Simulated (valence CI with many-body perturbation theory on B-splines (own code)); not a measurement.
## Energy levels of Ds³⁷⁺

Method: relativistic CI+MBPT: five valence electrons over a frozen Dirac-Fock core [Xe] 4f14, a basis of 7 s, 7 p, 8 d, 6 f, 4 g, 1 h functions for each j, with the one-electron correlation potential Σ1, the two-electron term Σ2, the three-electron term Σ3, Breit, model QED; selected CI, second order for the rest, scaled by the run's own slope (own B-spline code, finite nucleus).

No measured spectrum was set against this ion. As an estimate, large intervals hold to a few tenths of a per cent, small ones and those within an open d or f shell to about a per cent. Excitations out of the core, of the other parity, are not computed and may begin above about 125 eV (a cautious bound); beyond it only levels of the ground parity were kept, without lifetimes.

Levels 1 to 37 of 37, with energies above the lowest level, (5d3/2^4 5d5/2) J=5/2. "Leading %" is the weight of the configuration and term that name the level; weights of strongly mixed levels are sums over their largest components and can fall short. In the jj column 3d3/2^4 stands for four electrons in 3d with j = 3/2. Lifetimes count E1, E2, E3, M1 and M2 decay at the calculated energies, and are blank where another channel may lead or the interval is too uncertain; long ones can be off by a factor of two.

| No. | Configuration | Term | J | E (cm⁻¹) | Leading % | Lifetime | Second component | g | Leading jj |
| --- | --- | --- | --- | --- | --- | --- | --- | --- | --- |
| 1 | 5d5 | 2D | 5/2 | 0 | 27 |  | 23 % 5d5 4P | 1.245 | 5d3/2^4 5d5/2 (98 %) |
| 2 | 5d5 | 6S | 5/2 | 248770 | 31 | 2.15 μs | 22 % 5d5 4P | 1.331 | 5d3/2^3 5d5/2^2 (98 %) |
| 3 | 5d5 | 4G | 7/2 | 277620 | 30 | 4.67 μs | 25 % 5d5 2F | 1.176 | 5d3/2^3 5d5/2^2 (99 %) |
| 4 | 5d5 | 4D | 3/2 | 281650 | 38 | 2.28 μs | 26 % 5d5 4P | 1.129 | 5d3/2^3 5d5/2^2 (99 %) |
| 5 | 5d5 | 2H | 11/2 | 285080 | 46 |  | 29 % 5d5 4G | 1.098 | 5d3/2^3 5d5/2^2 (99 %) |
| 6 | 5d5 | 2G | 9/2 | 296210 | 36 | 1.39 ms | 23 % 5d5 4F | 1.134 | 5d3/2^3 5d5/2^2 (99 %) |
| 7 | 5d5 | 2D | 5/2 | 304940 | 39 | 107 μs | 22 % 5d5 2F | 1.125 | 5d3/2^3 5d5/2^2 (98 %) |
| 8 | 5d5 | 2S | 1/2 | 315090 | 36 | 401 μs | 34 % 5d5 4P | 1.724 | 5d3/2^3 5d5/2^2 (97 %) |
| 9 | 5d5 | 2F | 7/2 | 315110 | 40 | 131 μs | 37 % 5d5 2G | 1.061 | 5d3/2^3 5d5/2^2 (99 %) |
| 10 | 5d5 | 2D | 3/2 | 360260 | 65 | 29.7 μs | 17 % 5d5 4F | 0.809 | 5d3/2^3 5d5/2^2 (97 %) |
| 11 | 5d5 | 6S | 5/2 | 523320 | 39 | 1.12 μs | 25 % 5d5 2D | 1.345 | 5d3/2^2 5d5/2^3 (97 %) |
| 12 | 5d5 | 4D | 7/2 | 546460 | 52 | 1.93 μs | 42 % 5d5 4G | 1.214 | 5d3/2^2 5d5/2^3 (99 %) |
| 13 | 5d5 | 4G | 11/2 | 551310 | 51 | 2.88 μs | 48 % 5d5 2I | 1.099 | 5d3/2^2 5d5/2^3 (99 %) |
| 14 | 5d5 | 4G | 9/2 | 554350 | 65 | 2.87 μs | 34 % 5d5 2G | 1.148 | 5d3/2^2 5d5/2^3 (99 %) |
| 15 | 5d5 | 4D | 1/2 | 562720 | 79 | 1.54 μs | 19 % 5d5 2S | 0.425 | 5d3/2^2 5d5/2^3 (99 %) |
| 16 | 5d5 | 2I | 13/2 | 567290 | 100 | 14.3 μs |  | 1.073 | 5d3/2^2 5d5/2^3 (100 %) |
| 17 | 5d5 | 4P | 3/2 | 569050 | 54 | 1.19 μs | 36 % 5d5 4F | 1.163 | 5d3/2^2 5d5/2^3 (99 %) |
| 18 | 5d5 | 2F | 5/2 | 570690 | 42 | 2.08 μs | 33 % 5d5 4D | 1.020 | 5d3/2^2 5d5/2^3 (99 %) |
| 19 | 5d5 | 2H | 9/2 | 587200 | 52 | 1.87 μs | 48 % 5d5 4F | 1.109 | 5d3/2^2 5d5/2^3 (100 %) |
| 20 | 5d5 | 2G | 7/2 | 591530 | 61 | 5.84 μs | 36 % 5d5 2F | 0.989 | 5d3/2^2 5d5/2^3 (99 %) |
| 21 | 5d5 | 4F | 5/2 | 594280 | 66 | 1.72 μs | 26 % 5d5 2D | 1.057 | 5d3/2^2 5d5/2^3 (99 %) |
| 22 | 5d5 | 2D | 3/2 | 594700 | 82 | 4.39 μs | 17 % 5d5 4D | 0.871 | 5d3/2^2 5d5/2^3 (97 %) |
| 23 | 5d5 | 4P | 1/2 | 609970 | 50 | 2.46 μs | 44 % 5d5 2P | 1.744 | 5d3/2^2 5d5/2^3 (95 %) |
| 24 | 5d5 | 2G | 7/2 | 613190 | 49 | 3.52 μs | 31 % 5d5 2F | 1.033 | 5d3/2^2 5d5/2^3 (98 %) |
| 25 | 5d5 | 2G | 9/2 | 633970 | 81 | 6.47 μs | 10 % 5d5 2H | 1.106 | 5d3/2^2 5d5/2^3 (99 %) |
| 26 | 5d5 | 2P | 3/2 | 666060 | 74 | 6.05 μs | 23 % 5d5 2D | 1.184 | 5d3/2^2 5d5/2^3 (99 %) |
| 27 | 5d5 | 2D | 5/2 | 678820 | 82 | 3.87 μs | 9 % 5d5 2F | 1.182 | 5d3/2^2 5d5/2^3 (98 %) |
| 28 | 5d5 | 4P | 5/2 | 827510 | 33 | 768 ns | 25 % 5d5 2F | 1.264 | 5d3/2 5d5/2^4 (98 %) |
| 29 | 5d5 | 2F | 7/2 | 851750 | 28 | 1.11 μs | 26 % 5d5 4F | 1.187 | 5d3/2 5d5/2^4 (99 %) |
| 30 | 5d5 | 4D | 3/2 | 857020 | 32 | 898 ns | 27 % 5d5 2D | 1.030 | 5d3/2 5d5/2^4 (99 %) |
| 31 | 5d5 | 2H | 11/2 | 859420 | 53 | 1.44 μs | 26 % 5d5 2I | 1.079 | 5d3/2 5d5/2^4 (99 %) |
| 32 | 5d5 | 2G | 9/2 | 872820 | 48 | 1.55 μs | 20 % 5d5 4F | 1.122 | 5d3/2 5d5/2^4 (99 %) |
| 33 | 5d5 | 2D | 5/2 | 883270 | 55 | 1.43 μs | 23 % 5d5 2F | 1.114 | 5d3/2 5d5/2^4 (98 %) |
| 34 | 5d5 | 2G | 7/2 | 890910 | 48 | 1.54 μs | 37 % 5d5 2F | 1.028 | 5d3/2 5d5/2^4 (99 %) |
| 35 | 5d5 | 2P | 1/2 | 903050 | 39 | 1.52 μs | 39 % 5d5 2S | 1.429 | 5d3/2 5d5/2^4 (97 %) |
| 36 | 5d5 | 2D | 3/2 | 945580 | 73 | 1.26 μs | 15 % 5d5 2P | 0.852 | 5d3/2 5d5/2^4 (98 %) |
| 37 | 5d5 | 2D | 5/2 | 1152100 | 35 |  | 24 % 5d5 2F | 1.168 | 5d5/2^5 (98 %) |

The ionisation energy to 5d4 3P_0 of the next ion comes out as 1291.6 eV (NIST: 1290 ± 4 eV (theoretical)). All 37 levels together are meant to be complete up to 1011000 cm⁻¹.

The run behind this needed 11 min of wall time on one thread of Intel Xeon at 2.3 GHz. The host was shared, so the time is rough.
